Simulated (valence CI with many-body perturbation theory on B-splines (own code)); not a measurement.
## Questions on Sg43+

Method: configuration interaction combined with many-body perturbation theory (CI+MBPT): three valence electrons over a frozen Dirac-Fock core [Kr] 4d10 4f14, a basis of 11 s, 11 p, 10 d, 8 f, 5 g, 2 h functions for each j, with the one-electron correlation potential Σ1 (screened to all orders), the two-electron term Σ2, the three-electron term Σ3, Breit, model QED; selected single and double excitations, second order for the rest, scaled by the run's own slope (own B-spline code, finite nucleus).

No measured spectrum was set against this ion. As an estimate, large intervals hold to a few tenths of a per cent, small ones and those within an open d or f shell to about a per cent. The list stops below the first excitations out of the core. The start configuration was taken from a lighter ion of the sequence.

Levels are named by their leading jj configuration (3d3/2^4 stands for four electrons in 3d with j = 3/2), which in mixed levels can hold well under half, so a name can repeat and another be missing.

Rates and lifetimes use the calculated energies. Strong lines usually hold to 10 to 20 %, long lifetimes can be off by a factor of two.

Question: What is the ground level?

Answer: (5s^2 5p1/2) J=1/2, composition 100 % 5s²5p ²P°, g = 0.659.

Question: Where does the other parity begin?

Answer: At (5s 5p1/2^2) J=1/2, 98.92 eV.

Question: Name the longest-lived excited levels whose lifetime is computed, and their main decay.

Answer: (5s^2 5p3/2) J=3/2 at 188.15 eV lives 9.03 ns, mostly by E1 to (5s 5p1/2^2) J=1/2.

Question: How well does LS coupling describe the low levels?

Answer: Among the lowest 7 levels the leading LS term, summed over configurations, holds 76 % on average. For single configurations the figures are 75 % in LS and 99 % in jj coupling. Terms mix most in the J = 1/2 level at 98.92 eV, where the leading one holds 50 %.

Question: What is the ionisation energy?

Answer: 1859.8 eV.

Question: Among levels below 325.66 eV, which E1 lines absorb most strongly from the ground level?

Answer: to (5s 5p1/2 5p3/2) J=3/2 at 4.253 nm, f = 0.879; to (5s 5p1/2 5p3/2) J=1/2 at 4.243 nm, f = 0.661; to (5s 5p1/2^2) J=1/2 at 12.53 nm, f = 0.127.

A run of the calculation behind this took 87 s on one thread of Arm Neoverse V2. The host was shared with other jobs.
